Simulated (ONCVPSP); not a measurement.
# Building the ONCV potential for plutonium (Pu) (PBE, scalar-relativistic).

Input for ONCVPSP 4.0.1:

```
# ATOM AND REFERENCE CONFIGURATION
# atsym  z   nc   nv     iexc    psfile
  Pu 94.00   15    3        4      upf
#
#   n    l    f
    1    0    2.00
    2    0    2.00
    2    1    6.00
    3    0    2.00
    3    1    6.00
    3    2   10.00
    4    0    2.00
    4    1    6.00
    4    2   10.00
    4    3   14.00
    5    0    2.00
    5    1    6.00
    5    2   10.00
    6    0    2.00
    6    1    6.00
    5    3    6.00
    7    0    1.75
    7    1    0.25
#
# PSEUDOPOTENTIAL AND OPTIMIZATION
# lmax
    3
#
#   l,   rc,      ep,       ncon, nbas, qcut
    0    2.65    0.00    4    9    2.00
    1    4.00    0.00    5    9    2.30
    2    3.15    0.19    4    7    3.60
    3    1.25    0.00    4    9    8.50
#
# LOCAL POTENTIAL
# lloc, lpopt,  rc(5),   dvloc0
    4    5    1.15    4.00
#
# VANDERBILT-KLEINMAN-BYLANDER PROJECTORs
# l, nproj, debl
    0    2    1.90
    1    1    3.50
    2    3    2.20
    3    2    1.60
#
# MODEL CORE CHARGE
# icmod, fcfact, rcfact
    3    5.00    1.40
#
# LOG DERIVATIVE ANALYSIS
# epsh1, epsh2, depsh
   -2.00    5.00    0.02
#
# OUTPUT GRID
# rlmax, drl
    6.00    0.01
#
# TEST CONFIGURATIONS
# ncnf
    4
# nvcnf
#   n    l    f
    3
    5    3    6.00
    7    0    2.00
    7    1    0.00
#
    3
    5    3    6.00
    7    0    1.00
    7    1    0.00
#
    3
    5    3    6.00
    7    0    0.00
    7    1    0.00
#
    4
    5    3    6.00
    7    0    1.50
    7    1    0.00
    6    2    0.50
#
```

Command:

```bash
oncvpsp.x < Pu.dat > Pu.out
```

Output (shortened: citation, most of the input echo, consistency checks and plot data are left out):

```
ONCVPSP  (Optimized Norm-Conservinng Vanderbilt PSeudopotential)
scalar-relativistic version 4.0.1

#   n    l    f        energy (Ha)
    1    0    2.00    -4.4985153E+03
    2    0    2.00    -8.4801280E+02
    2    1    6.00    -6.9840391E+02
    3    0    2.00    -2.1555738E+02
    3    1    6.00    -1.7427645E+02
    3    2   10.00    -1.3982096E+02
    4    0    2.00    -5.5586651E+01
    4    1    6.00    -4.2124458E+01
    4    2   10.00    -2.9039723E+01
    4    3   14.00    -1.5319301E+01
    5    0    2.00    -1.2411846E+01
    5    1    6.00    -8.2094218E+00
    5    2   10.00    -3.9088241E+00
    6    0    2.00    -1.8162973E+00
    6    1    6.00    -8.3756385E-01
    5    3    6.00    -8.7045732E-02
    7    0    1.75    -1.5102013E-01
    7    1    0.25    -4.2769129E-02

Reference configufation results
  iterations    34
  all-electron total energy (Ha)   -2.95710226D+04

Begin loop to  construct optimized pseudo wave functions
and semi-local pseudopoentials for all angular momenta

   Wellstate for l =  0  n =  9
     eigenvalue =   1.7490
     asymptotic potential =   2.2490
     half-point radius =  5.0829

Calculating optimized projector #   1

 for l=   0

    Fraction of norm inside rc  0.132631
    Optimizing pswf for qcut=   2.00 a_B^-1,  ecut=   1.99 Ha

optimize: ERROR ps0norm > uunorm, code will stop
```

The run stopped because the continuity conditions at rc already need more norm inside rc than the all-electron wave has, so norm conservation cannot be met.

The run took about 0.72 s on one core of a shared server CPU.
